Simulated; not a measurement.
Task: Species: Pa I. Configuration: [Rn] 5f2 6d1 7s2 (the NIST ground configuration). Method: Dirac Kohn-Sham, PBE, spin-unpolarised, spherical densities, point nucleus; open shells are shared between the two j in proportion to 2j + 1; computed with a radial shooting solver on a logarithmic mesh with Libxc functionals. Some entries of the table are withheld. Estimate them.

orbital,occ.,eigenvalue (hartree),<r> (bohr),r(max) (bohr)
1s1/2,2,-4145.098,0.01386,0.008271
2s1/2,2,-770.8699,0.05744,0.04933
2p1/2,2,-742.8580,0.04660,0.03532
2p3/2,4,-609.5461,0.05670,0.04413
3s1/2,2,-193.8169,0.1495,0.1392
3p1/2,2,-181.1343,0.1406,0.1290
3p3/2,4,-150.5066,0.1588,0.1465
3d3/2,4,-130.4272,(1),0.1128
3d5/2,6,-124.1813,(2),0.1174
4s1/2,2,-49.00227,0.3256,0.3101
4p1/2,2,-43.31605,0.3242,0.3062
4p3/2,4,-35.37726,0.3605,0.3404
4d3/2,4,-26.32167,0.3579,0.3284
4d5/2,6,-24.85821,0.3688,0.3383
4f5/2,6,-12.97010,0.3597,0.2888
4f7/2,8,-12.59289,0.3651,0.2931
5s1/2,2,-10.77736,0.6826,0.6473
5p1/2,2,(3),0.7117,0.6672
5p3/2,4,(4),0.7909,0.7390
5d3/2,4,-3.56655,0.8914,0.8026
5d5/2,6,-3.29444,0.9199,0.8264
6s1/2,2,-1.66961,1.512,1.386
6p1/2,2,-1.04734,1.697,1.517
6p3/2,4,-0.74774,1.936,1.711
7s1/2,2,-0.15325,4.139,3.563
6d3/2,0.4,(5),3.220,2.403
5f5/2,0.857143,-0.09713,(6),1.103
6d5/2,0.6,(7),3.438,2.533
5f7/2,1.14286,-0.07153,(8),1.126
7p1/2,0,-0.05846,5.487,4.517
7p3/2,0,-0.03834,6.419,5.237

Result: 
(1) 3d3/2 <r> (bohr): 0.1370
(2) 3d5/2 <r> (bohr): 0.1424
(3) 5p1/2 eigenvalue (hartree): -8.59559
(4) 5p3/2 eigenvalue (hartree): -6.74939
(5) 6d3/2 eigenvalue (hartree): -0.09759
(6) 5f5/2 <r> (bohr): 1.591
(7) 6d5/2 eigenvalue (hartree): -0.08062
(8) 5f7/2 <r> (bohr): 1.659

Timing: the calculation behind this took 0.28 s of wall time on one thread (processor not recorded).
